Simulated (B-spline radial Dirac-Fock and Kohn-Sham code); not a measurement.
## Form factor and incoherent scattering function of Sn⁴⁺

System: the Sn⁴⁺ ion, configuration [Kr] 4d9 5p1 (not the ground configuration).

Level of theory: Dirac-Fock orbitals of the configuration average with a finite nucleus; a B-spline atomic structure program. f₀ is the Fourier transform of the spherical electron density, S the Waller-Hartree incoherent function, and s = sin θ/λ.

```csv
s (Å⁻¹),f₀,S
0,46.000,0.000
0.09,44.500,1.629
0.11,43.817,2.285
0.14,42.624,3.336
0.17,41.280,4.416
0.2,39.837,5.495
0.24,37.833,6.912
0.29,35.304,8.625
0.35,32.369,10.568
0.43,28.815,12.983
0.51,25.805,15.254
0.62,22.588,18.158
0.75,19.888,21.174
0.9,17.639,24.010
1.09,15.313,26.765
1.31,12.851,29.239
1.58,10.202,31.703
1.91,7.837,34.134
2.31,6.182,36.416
2.78,5.183,38.424
3.36,4.373,40.233
4.05,3.505,41.747
4.89,2.607,42.950
```

f₀ starts at the number of electrons, 46, and has fallen to half at s ≈ 0.61 Å⁻¹. The sum of ⟨r²⟩ over the electrons is 26.58 bohr².

Values without a named source are computed, but for edge energies of neutral atoms, which are taken from tables.
